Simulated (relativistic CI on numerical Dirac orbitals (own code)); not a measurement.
# Sensitivity of the levels of Lv LXXXVI to α and to the nuclear radius

Calculated at this level of theory: Dirac-Coulomb-Breit CI, separate exchange-only KLI orbitals for each configuration, derivatives by finite differences, unscaled Slater integrals, QED left out (own radial code, finite nucleus).

Configurations in the expansion (outside the closed core [Ar] 3d10): 4s2 4p, 4s2 4d, 4s 4p2, 4s2 4f, 4p3, 4s 4p 4d, 4s 4p 4f, 4p 4d2. Levels of other configurations are missing.

With x = (α/α₀)² − 1 an excitation energy changes as ω = ω₀ + qx; K = 2q/ω₀ is the relative enhancement. Terms are leading LS components, so labels can repeat. The field-shift factor is F = δν/δ⟨r²⟩ for the transition from the lowest level.

Lowest level 4s2 4p 2P°_1/2.

```
           Level  ω₀ (cm⁻¹)   q (cm⁻¹)  F (GHz/fm²)
   4s 4p2 4P_1/2    1836158       8639      -132000
  4s2 4p 2P°_3/2    9646846  1.792e+07       -47900
   4s 4p2 4P_3/2   11243303  1.789e+07      -178000
   4s 4p2 2D_5/2   11388534   1.79e+07      -178000
   4s 4p2 2D_3/2   11563340  1.785e+07      -172000
   4s 4p2 2P_1/2   11591421  1.783e+07      -178000
   4s2 4d 2D_3/2   12306907  1.813e+07       -52400
     4p3 2P°_3/2   13373932  1.794e+07      -301000
4s 4p 4d 4F°_3/2   13743127  1.813e+07      -180000
4s 4p 4d 2F°_5/2   13887575  1.817e+07      -178000
   4s2 4d 2D_5/2   13930344  1.997e+07       -46300
4s 4p 4d 4D°_1/2   14094980  1.815e+07      -178000
4s 4p 4d 2P°_3/2   14139772  1.813e+07      -182000
```

At this charge energies of transitions that change n are usually good to better than 1 %, and those within a shell (Δn = 0) to a few per cent.

Task: Which transition from the lowest level has the largest |K|?

Result: 4s2 4p 2P°_3/2 at 9646846 cm⁻¹, K = 3.72.
